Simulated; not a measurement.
Input file:

```yaml
crystal:
  periodic: [false, false, false]
  atoms:
    - { symbol: "N", position_ang: [1.272071, -1.365483, 1.59143] }
    - { symbol: C, position_ang: [0.645694, -0.74238, 0.827145] }
    - { symbol: Al, position_ang: [-0.359742, 0.26802, -0.433994] }
    - { symbol: F, position_ang: [-1.585774, -0.482109, -1.235207] }
    - { symbol: Cl, position_ang: [0.07755, 2.248353, -0.790774] }
basis:
  gaussian: { orbitals: def2-SVP }
hamiltonian:
  xc: lda
md:
  timestep: 2.0
  n_steps: 150
  ensemble: nvt_langevin
  temperature: 200.0
  initial_velocities: maxwell_boltzmann
  seed: 856300
  friction: 0.05
  temperature_schedule:
    - { n_steps: 37, end_temperature: 200.0 }
    - { n_steps: 113, end_temperature: 600.0 }
scf:
  lower_state_search: "off"
```

Run as:

```bash
$ dft run input.yaml --threads 1 --pin off --max-ram 2048MiB --backend cpu --events-out ev --progress --plain --runs-dir out
```

Hardware: 1 thread of Arm Neoverse V1 (shared host).

Task: Roughly how long does this run take, and how much memory?

Result: 2.3 min, with a peak of 0.1 GiB, for 151 ionic steps.
